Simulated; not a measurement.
Consider the ligand exchange at the Si–O bond: `CO[SiH](F)SC` + H₂S → `CS[SiH](F)S` + CH₃OH.

Gas-phase electronic energies from the program, PBE0-D4/def2-TZVP geometries. CCSD(T)/CBS adds triple-zeta CCSD(T) − MP2 to the extrapolated MP2 energy (def2 sets, frozen cores). This one scheme is used for every species. Functionals use def2-TZVPP. Each species was taken in one conformer, which may not be the lowest.

| level | ΔE (kJ/mol) |
| --- | --- |
| ωB97X-V | 51.2 |
| SCS-MP2/def2-TZVPP | 55.2 |
| CCSD/def2-TZVPP | 56.7 |
| MP2/CBS(def2) | 46.9 |

Question: What does CCSD(T)/CBS give? (An estimate is asked.)

Answer: The calculation gave: +50.3 kJ/mol. The listed levels differ from it by 0.9, 4.9, 6.4, -3.4 kJ/mol.

Largest T1 diagnostic among the species: 0.011.

From PBE to PBE0 (25 % exact exchange), in def2-TZVPP and without D4, ΔE moves by +3.7 kJ/mol. In def2-TZVPP, CCSD(T) changes the Hartree–Fock value by −11.7 kJ/mol (the triples alone add −2.6 kJ/mol) and MP2 changes it by −15.0 kJ/mol.

CCSD(T)/CBS has its own doubt, a few kJ/mol and more with outer-core shells, so smaller differences from it don't rank the levels.

Wall-clock times of runs on species here: PBE0-D4/def2-TZVP vibrational analysis (3 runs), 2.9 s to 2.7 min each. They ran on 2 to 4 threads of Arm Neoverse V2 (where recorded). Some shared hosts; development build.
